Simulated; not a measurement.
Consider the redistribution: `C=C(F)[Te]C` + `C=C(N)[SiH3]` → `C=C(N)[Te]C` + `C=C(F)[SiH3]`.

Gas-phase electronic energies from the program, PBE0-D4/def2-TZVP geometries. CBS: MP2 limit from def2 TZ/QZ plus the TZ coupled-cluster correction, frozen cores. DFT in def2-TZVPP. B3LYP here is the variant with VWN-RPA as its local correlation; programs differ in this. def2 core potentials past Kr. For Te outer-core shells are correlated without core-valence functions, which leaves a few kJ/mol of doubt a bond. One conformer a species, not always the lowest.

(1) Is it downhill or uphill in electronic energy at CCSD(T)/CBS, and by how much? (An estimate is asked.)

(2) What do these levels give: r2SCAN, PBE0, B3LYP, MP2/def2-QZVPP, MP2/CBS(def2), CCSD/CBS(def2)? (Estimate.)

Largest T1 diagnostic among the species: 0.013.

## Answers

(1) The calculation gave: Downhill: ΔE = -1.1 kcal/mol.

(2) The calculation gave: r2SCAN -0.2, PBE0 -0.1, B3LYP -0.1, MP2/def2-QZVPP -1.5, MP2/CBS(def2) -1.5, CCSD/CBS(def2) -1.0 kcal/mol.

Wall-clock times of runs on species here (9 to 12 atoms): PBE0-D4/def2-TZVPP single point (4 runs), 2.3 to 17 s each; CCSD(T)/def2-TZVPP single point (4 runs), 56 s to 14 min each. They ran on 2 to 4 threads of various AMD EPYC and Arm Neoverse processors. The hosts were shared, so the times are rough. The program was a development build.
